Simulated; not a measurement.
Input:

Input:
```yaml
crystal:
  periodic: [false, false, false]
  atoms:
    - {symbol: Si, position_ang: [-0.00000000, -0.00000000, -1.16885582]}
    - {symbol: S, position_ang: [0.00000000, 0.00000000, 1.02274885]}
basis:
  gaussian:
    orbitals: def2-TZVPD
hamiltonian:
  xc: {name: r2SCAN0}
magnetization: {spin_polarized: true, initial_magnetization: 2}
output: {forces: true}
```

Q: What final total energy does it print?

A: -687.54196 Eh (r2SCAN0/def2-TZVPD). The basis has 89 functions.

This is an excited triplet: at this geometry the singlet lies 2.49 eV lower at CCSD(T)/CBS(aug-cc-pV(T+d)Z,aug-cc-pV(Q+d)Z).
